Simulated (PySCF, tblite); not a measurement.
Isomers of C6H13FO2. Level: GFN2-xTB in tblite, geometry and Hessian alike; calculated harmonic values, unscaled, isolated species. Errors from tens to a few hundred cm⁻¹ against measured bands are possible. One conformer each.

Electronic energies: PBE0/pcSseg-1 single points on the GFN2-xTB geometries (PySCF, gas phase).

```
                 SMILES  electronic energy, lowest = 0 (kJ/mol)
CO[C@@H](C)[C@](C)(F)OC                                    26.2
          COC(C)(C)COCF                                    46.8
 C[C@@H](O)C[C@H](C)OCF                                     0.0
```

Q: How do GFN2-xTB zero-point energies change the relative energies?

A: 
| SMILES | ZPE (kJ/mol) | of it from modes above 1550 cm⁻¹ | electronic (kJ/mol) | with ZPE, lowest = 0 (kJ/mol) | lowest mode (cm⁻¹) | rings |
| --- | --- | --- | --- | --- | --- | --- |
| C[C@@H](O)C[C@H](C)OCF | 487.5 | 235.5 | 0.0 | 0.0 | 31 | 0 |
| CO[C@@H](C)[C@](C)(F)OC | 482.6 | 233.6 | 26.2 | 21.3 | 42 | 0 |
| COC(C)(C)COCF | 485.2 | 232.3 | 46.8 | 44.5 | 39 | 0 |

The zero-point energies span 4.9 kJ/mol, from `CO[C@@H](C)[C@](C)(F)OC` to `C[C@@H](O)C[C@H](C)OCF`. The order is unchanged.

Q: And how do the electronic energies of GFN2-xTB itself compare?

A: `C[C@@H](O)C[C@H](C)OCF` 0.0; `CO[C@@H](C)[C@](C)(F)OC` 8.0; `COC(C)(C)COCF` 21.2 kJ/mol, lowest = 0. Against the energies above, taken from the same isomer `C[C@@H](O)C[C@H](C)OCF`, the largest difference is 25.6 kJ/mol.

Q: What do entropy and thermal enthalpy add at 298.15 K and 1 bar (rigid rotor, harmonic oscillator, one conformer each)?

A: 
| SMILES | point group | symmetry number | S (J/(mol K)) | H − H(0) (kJ/mol) | ZPE + H − H(0) − TS (kJ/mol) |
| --- | --- | --- | --- | --- | --- |
| C[C@@H](O)C[C@H](C)OCF | C1 | 1 | 441.1 | 31.90 | 387.9 |
| CO[C@@H](C)[C@](C)(F)OC | C1 | 1 | 438.0 | 33.13 | 385.2 |
| COC(C)(C)COCF | C1 | 1 | 438.1 | 32.34 | 386.9 |

Wall times with 22 atoms in the input, where recorded: PBE0/pcSseg-1 NMR shielding in PySCF (3 runs), 39 to 78 s each. They ran on one thread of Arm Neoverse N1 or Arm Neoverse V2 (where recorded). Some hosts were shared with other jobs.
